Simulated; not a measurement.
`[AlH2][SiH]([SiH3])O[SiH3]` + H₂ → `[SiH3]O[SiH2][SiH3]` + `[AlH3]` at 298.15 K and 1 bar (hydrogenolysis of the Si–Al bond).

Program: an electronic-structure code. Geometries: PBE0-D4/def2-TZVP. ΔE: electronic, gas phase. CBS: MP2 limit from def2 TZ/QZ plus the TZ coupled-cluster correction, frozen cores. This one scheme is used for every species. Each species was taken in one conformer, which may not be the lowest.

```
                     species  CCSD(T)/CBS energy (Eh)  H − E (kJ/mol)  S (J/(mol·K))
`[AlH2][SiH]([SiH3])O[SiH3]`              -1189.88644           234.3          459.8
                          H₂                 -1.17544            35.1          130.4
       `[SiH3]O[SiH2][SiH3]`               -947.28799           213.1          395.0
                    `[AlH3]`               -243.78045            58.9          207.5
```

H − E and S are ideal-gas, rigid-rotor, harmonic terms from PBE0-D4/def2-TZVP, for one conformer and one mirror image of each species. For small species the MP2-based limit differs from directly extrapolated CCSD(T) by up to some mEh (0.8 for H₂); such offsets cancel only in part. 1 Eh = 2625.50 kJ/mol, R = 8.31446 J/(mol·K).

**Question.** By hand: ΔE, ΔH, ΔS and ΔG.

**Answer.** ΔE = (-947.28799) + (-243.78045) − (-1189.88644) − (-1.17544) = -0.00656 Eh = -17.2 kJ/mol. Δ(H − E) = 213.1 + 58.9 − 234.3 − 35.1 = 2.6, so ΔH = -14.6 kJ/mol. ΔS = 395.0 + 207.5 − 459.8 − 130.4 = 12.3 J/(mol·K). ΔG = -14.6 − 298.15 × (12.3)/1000 = -18.3 kJ/mol.

**Question.** By hand: the equilibrium constant, and the temperature at which ΔG would vanish if ΔH and ΔS stayed fixed.

**Answer.** log₁₀ K = −ΔG/(RT ln 10) = 3.2. ΔH and −TΔS have one sign here, so there is no such temperature.

The number of gas molecules stays the same, so ΔS is small and ΔH decides. A doubt of 5 kJ/mol in ΔE shifts log₁₀ K by 0.9 here. Other conformers and mirror images would add mixing entropy, several J/(mol·K) or more a flexible species. Modes under 60 cm⁻¹, often nearly free rotors, make the harmonic entropy too high. These are equilibria of isolated gas molecules and say nothing of rates. Largest T1 diagnostic: 0.013 (customary marks: 0.02 for closed shells, 0.045 for open ones).

ΔS is within the doubt of such terms, so its sign, and with it that verdict, could turn.

Wall-clock times of runs on species here (2 to 14 atoms): PBE0-D4/def2-TZVP relaxation (4 runs), 0.15 s to 3.1 min each; PBE0-D4/def2-TZVP vibrational analysis (4 runs), 0.15 s to 3 min each. They ran on 2 to 4 threads of Intel Xeon 6975P-C (where recorded). Some hosts were shared with other jobs. The program was a development build.
